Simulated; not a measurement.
These are frozen-core fic-MRCISD+Q@CASSCF(2e,2o)/cc-pVTZ // B3LYP-D3(BJ)/def2-TZVP values and carry that method's errors.

Input:
```yaml
crystal:
  periodic: [false, false, false]
  atoms:
    - { symbol: C, position_ang: [0.001667, -0.045855, 0.00244] }
    - { symbol: N, position_ang: [-0.049377, 1.35865, -0.072293] }
    - { symbol: H, position_ang: [0.93869, -0.428181, -0.430041] }
    - { symbol: H, position_ang: [-0.054146, -0.385635, 1.047743] }
    - { symbol: H, position_ang: [-0.836834, -0.498981, -0.547849] }
basis:
  gaussian: { orbitals: cc-pVTZ }
correlation:
  method: fic_mrcisd_q
  active_space: { window: { electrons: 2, orbitals: 2 } }
magnetization:
  spin_polarized: false
  initial_magnetization: 2
```

Output:

```
WARN dft: RAYON_NUM_THREADS=2 ignored (pool sized by the plan → 2); use --threads N
Functional definition: HF
577 factors; integrals over basis functions are off by at most 1.2e-3 eV
mean field evaluation 1: about -2556.5720 eV, gradient 1.7e1 eV
mean field evaluation 2: about -2556.5734 eV, gradient 1.7e1 eV
mean field evaluation 4: about -2558.5700 eV, gradient 3.3e0 eV
mean field evaluation 8: about -2558.6161 eV, gradient 2.3e-4 eV
mean field -2558.61607167 eV, -94.0274063418 hartree, gradient 1.4e-6 eV, S^2 2.000000; 0 other end points of the search recorded, 0 dependent functions left out
reference -2558.61607167 eV, -94.0274063418 hartree; 9, 7 occupied and 93, 95 virtual orbitals, 577 factors
state -2558.61607167 eV, -94.0274063418 hartree
contracted CI cycle   1: correlation 0.00000000 eV, 0.0000000000 hartree, residual 3.24e1 eV
contracted CI cycle   2: correlation -8.57748231 eV, -0.3152166610 hartree, residual 4.08e0 eV
contracted CI cycle   3: correlation -8.75358624 eV, -0.3216883610 hartree, residual 1.12e0 eV
contracted CI cycle   4: correlation -8.76694575 eV, -0.3221793137 hartree, residual 3.16e-1 eV
contracted CI cycle   5: correlation -8.76837225 eV, -0.3222317369 hartree, residual 1.13e-1 eV
contracted CI cycle   6: correlation -8.76852023 eV, -0.3222371748 hartree, residual 3.51e-2 eV
contracted CI cycle   7: correlation -8.76853497 eV, -0.3222377165 hartree, residual 9.81e-3 eV
contracted CI cycle   8: correlation -8.76853597 eV, -0.3222377533 hartree, residual 2.20e-3 eV
contracted CI cycle   9: correlation -8.76853602 eV, -0.3222377553 hartree, residual 5.37e-4 eV
state -2558.61607167 eV, -94.0274063418 hartree; corrected -2568.25984345 eV, -94.3818084179 hartree
Total energy: -2568.25984345 eV, -94.3818084179 hartree
```
